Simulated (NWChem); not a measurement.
Molecule: C$_{3}$H$_{4}$O$_{3}$; SMILES O=CC1OCO1

```xyz
10

O     -0.0008    -2.4121    -0.0726
C      0.0011    -1.3054     0.3845
C      0.0005    -0.0442    -0.4712
O     -1.0238     0.8500    -0.0927
C     -0.0004     1.7584     0.2602
O      1.0238     0.8512    -0.0932
H      0.0033    -1.0996     1.4860
H      0.0003    -0.3148    -1.5457
H     -0.0012     2.6769    -0.3591
H     -0.0003     2.0253     1.3345
```
Atoms are numbered in this order, from 1.

Level: PBE0/def2-SVP (NWChem), optimised geometry, unscaled harmonic frequencies. 

Question: List the harmonic frequencies with IR intensities, and the thermochemistry.

Answer: 
| frequency (cm⁻¹) | IR intensity (km/mol) |
|---|---|
| 65 | 6.8 |
| 135 | 1.3 |
| 330 | 2.6 |
| 377 | 44.8 |
| 476 | 0.4 |
| 934 | 1.7 |
| 950 | 36.1 |
| 1024 | 60.9 |
| 1066 | 0.0 |
| 1099 | 56.7 |
| 1100 | 1.1 |
| 1147 | 208.6 |
| 1164 | 20.9 |
| 1172 | 4.0 |
| 1274 | 6.6 |
| 1327 | 26.8 |
| 1410 | 29.6 |
| 1414 | 20.6 |
| 1555 | 3.8 |
| 1904 | 126.3 |
| 2939 | 68.3 |
| 3018 | 122.7 |
| 3051 | 36.8 |
| 3077 | 58.5 |

```yaml
zero_point_energy: 45.7 kcal/mol
thermal correction to the enthalpy at 298.15 K (with zero-point energy): 49.8 kcal/mol
heat capacity Cv: 17.7 cal/(mol K)
entropy at 298.15 K and 1 atm (symmetry number 1): 76.3 cal/(mol K)
dipole_moment: 2.49 D
```

Rigid rotor and harmonic oscillator; modes under 100 cm⁻¹ make the entropy uncertain.
